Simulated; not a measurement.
Reactions of `CCB(F)Br`.

Computed with an electronic-structure code on PBE0-D4/def2-TZVP structures; ΔE is electronic, products minus reactants. CCSD(T)/CBS adds triple-zeta CCSD(T) − MP2 to the extrapolated MP2 energy (def2 sets, frozen cores). This one scheme is used for every species. def2 core potentials past Kr. For Br, Ga, Sn outer-core shells are correlated without core-valence functions, which leaves a few kJ/mol of doubt a bond. Scalar relativity is left out up to krypton. Each species was taken in one conformer, which may not be the lowest.

(1) Order these by ΔE at CCSD(T)/CBS, lowest first. (An estimate is asked.)
A. `CCB(F)Br` + HBr → `FB(Br)Br` + ethane
B. `CCB(F)Br` + `[CH3][Sn]([F])([F])[SH]` → `CCB(F)S` + `[CH3][Sn]([F])([F])[Br]`
C. `CCB(F)Br` + `[CH3][Ga]([NH2])[Cl]` → `CCB(C)F` + `[NH2][Ga]([Cl])[Br]`
D. `CCB(F)Br` + `C=CCO` → `OCB(F)Br` + `C=CCC`
E. `CCB(F)Br` + `O[SiH2]F` → `O[SiH2]B(F)Br` + `CCF`
F. `CCB(F)Br` + `[F][Zn][Cl]` → `FB(Cl)Br` + `C[CH2][Zn][F]`
G. `CCB(F)Br` + `[SiH]Cl` → `CC[Si]Cl` + `FBBr`
H. `CCB(F)Br` + `FC(Cl)Cl` → `FB(F)Br` + `CCC(Cl)Cl`

Largest T1 diagnostic: 0.016, for `[F][Zn][Cl]`.

## Answers

(1) H (-187.7 kJ/mol), A (-57.2 kJ/mol), C (-43.8 kJ/mol), B (-27.9 kJ/mol), G (+5.6 kJ/mol), D (+14.2 kJ/mol), F (+78.7 kJ/mol), E (+265.1 kJ/mol).

Wall-clock times of runs on species here (2 to 13 atoms): PBE0-D4/def2-TZVP relaxation (25 runs), 2.5 s to 3.1 min each; PBE0-D4/def2-TZVP vibrational analysis (24 runs), 3.5 s to 2.7 min each. They ran on 2 to 4 threads of various AMD EPYC, Arm Neoverse and Intel Xeon processors (where recorded). Some hosts were shared, and the program was a development build.
